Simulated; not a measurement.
RhCp(isoprene) (C₁₀H₁₃Rh), relaxed as a singlet with RKS PBE-D4/def2-SVP, starting from the GFN2-xTB geometry. Force threshold 0.03 eV/Å.

In the def2 sets Rh takes a core potential; there is no spin–orbit coupling.

Start:

```xyz
24

Rh    0.054    0.335   -0.289
C     2.025   -0.720   -0.751
C     2.128    0.698   -0.940
C     1.264    1.058   -1.991
C     0.592   -0.131   -2.417
C     1.136   -1.232   -1.712
H     2.661   -1.304   -0.103
H     2.860    1.336   -0.467
H     1.199    2.024   -2.469
H    -0.053   -0.200   -3.281
H     0.925   -2.273   -1.900
C    -0.063    0.909    1.756
C    -0.961   -0.168    1.489
C    -0.873   -1.485    2.209
C    -1.893    0.023    0.430
C    -1.864    1.254   -0.285
H     0.738    0.699    2.461
H    -1.191   -2.311    1.572
H     0.142   -1.673    2.555
H    -1.529   -1.457    3.082
H    -2.531   -0.800    0.120
H    -2.477    1.306   -1.181
H    -0.448    1.919    1.854
H    -1.841    2.194    0.258
```

```tsv
step	energy (eV)	largest force component (eV/Å)	SCF passes
1	-13570.5857	0.724	24
2	-13570.8207	0.413	22
3	-13570.8383	0.127	23
4	-13570.8407	0.034	24
5	-13570.8412	0.016	24
```

Force components are those of the run's own axes.

End:

```xyz
24

Rh    0.066    0.301   -0.309
C     2.031   -0.727   -0.729
C     2.161    0.699   -0.940
C     1.284    1.075   -2.004
C     0.588   -0.119   -2.437
C     1.080   -1.231   -1.673
H     2.593   -1.319    0.005
H     2.829    1.370   -0.387
H     1.161    2.082   -2.419
H    -0.149   -0.170   -3.248
H     0.768   -2.276   -1.783
C    -0.079    0.929    1.722
C    -0.953   -0.196    1.478
C    -0.841   -1.512    2.200
C    -1.894    0.000    0.398
C    -1.839    1.260   -0.296
H     0.793    0.749    2.374
H    -1.168   -2.359    1.564
H     0.201   -1.699    2.526
H    -1.476   -1.507    3.113
H    -2.508   -0.848    0.049
H    -2.374    1.334   -1.257
H    -0.481    1.955    1.786
H    -1.796    2.210    0.265
```

By distances, no bond broke or formed. The bond that changes most is Rh1–C6, from 2.38 to 2.29 Å (atoms count from 1).

No frequencies were taken in this run, so the end may be a saddle point.

It took 8 s on 2 threads of AMD EPYC 7R13 on a shared host and a share (18 GiB) of an NVIDIA H100 80GB HBM3, peak host memory 0.92 GiB.
